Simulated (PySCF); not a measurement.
These compounds are isomers of formula C5H2F4O2.

A. SMILES FC1=COC=C(C(F)(F)F)O1
B. `InChI=1S/C5H2F4O2/c6-4-3(5(7,8)9)10-1-2-11-4/h1-2H`
C. SMILES O=C1O[C@@H](C(F)(F)F)C=C1F

Spectrum 1. 13C{1H} NMR (computed): δ 166.1 (C), 165.1 (C), 131.1 (C), 126.9 (CH), 77.3 (CH).

Spectrum 2. 13C{1H} NMR (computed): δ 164.6 (C), 136.7 (CH), 132.4 (CH), 129.3 (C), 116.6 (C).

Spectrum 3. 13C{1H} NMR (computed): δ 167.0 (C), 138.7 (CH), 135.7 (C), 128.7 (C), 113.5 (CH).

- geometry: GFN2-xTB
- shieldings: GIAO PBE0/pcSseg-1
- run in PySCF
- no relativistic terms, no solvent, a single conformation, one averaged value for each set of equivalent atoms

References, each an isolated molecule treated in the same way: TMS for 13C (σ = 186.93 ppm). Splittings of carbon signals by F and P are missing where no couplings were computed. Shifts are as computed. Against solution values, carbons near 30 ppm lie about +3 ppm off and those near 130 ppm about +5 ppm. Of 1211 compounds with measured shifts, 218 miss one by over three times the rms of a fit or turn the order of signals round; such compounds aren't used in these exercises.

Match each spectrum to its structure.

Results:

1–C, 2–B, 3–A.

- Spectrum 1 (C): 5 13C signals; δC 166.1 is an ester carbonyl carbon; δC 131.1 is a CF3 carbon.
- Spectrum 2 (B): 5 13C signals; δC 164.6 is an alkene carbon bearing oxygen; δC 136.7 is an alkene carbon bearing oxygen.
- Spectrum 3 (A): 5 13C signals; δC 167.0 is an alkene carbon bearing oxygen; δC 138.7 is an alkene carbon bearing oxygen.

Timing: 3 timed runs behind this (PBE0/pcSseg-1 NMR shielding; inputs of 13 atoms) took 30 to 54 s of wall time each, on one thread of various Arm Neoverse processors. The hosts were shared with other jobs, which can slow a run.
